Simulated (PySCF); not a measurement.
# CH₂BF, SMILES `[C](B)F` (charge 0, multiplicity 3)

Method: PBE0-D3(BJ)/def2-TZVP in PySCF 2.14.0.

```
Quantity                                              Value
-----------------------------  ----------------------------
highest occupied spin orbital                      -7.66 eV
dipole moment                                        0.11 D
total energy                                   -163.7441 Ha
cost                           very roughly 40 core-seconds
```

```xyz
5

B     -0.5752    -0.0462     0.0002
C      0.8728    -0.4569     0.0069
F      1.9385     0.2727    -0.0023
H     -1.4102    -0.8931     0.0113
H     -0.8259     1.1235    -0.0160
```
Charge 0, spin multiplicity 3.
